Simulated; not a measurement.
All-electron atom: Al2+ in [He] 2s1 2p6 3s1 3p1 (not the ground configuration).

Calculated with a radial shooting solver on a logarithmic mesh with Libxc functionals: non-relativistic Kohn-Sham, PBE, spin-polarised, spherical densities, point nucleus; open shells are filled with parallel spins first.

Energy parts (hartree):
total: -237.05306
kinetic: 236.73050
electron-nucleus: -553.32181
Hartree: 96.73442
exchange-correlation: -17.19617

Orbitals (lengths in bohr, moments of r in powers of bohr; r(max) is where P^2 peaks):
| orbital | occ. | eigenvalue (hartree) | r(max) | <r^2> |
|---|---|---|---|---|
| 1s up | 1 | -57.12576 | 0.07863 | 0.01953 |
| 1s down | 1 | -57.05747 | 0.07868 | 0.01953 |
| 2s up | 1 | -5.41719 | 0.4910 | 0.4427 |
| 2s down | 0 | -5.28124 | 0.4921 | 0.4465 |
| 2p up | 3 | -4.03416 | 0.4201 | 0.4145 |
| 2p down | 3 | -3.90908 | 0.4197 | 0.4174 |
| 3s up | 1 | -1.06993 | 1.770 | 4.595 |
| 3p up | 1 | -0.79830 | 1.945 | 5.787 |
| 3d up | 0 | -0.45409 | 2.275 | 9.105 |
| 4s up | 0 | -0.37155 | 4.370 | 23.76 |

The highest occupied level is 3p up at -21.723 eV. The configuration is held as typed, so some empty levels lie below it. Spin moment in Bohr magnetons: 3. Summed over all electrons, <r^2> = 13.36 bohr^2, which gives a Langevin (diamagnetic) susceptibility term of -10.6 x 10^-6 cm^3/mol. The electron density at the nucleus is 1366 e/bohr^3.

Cost: the calculation behind this took 0.09 s of wall time on one thread (processor not recorded).
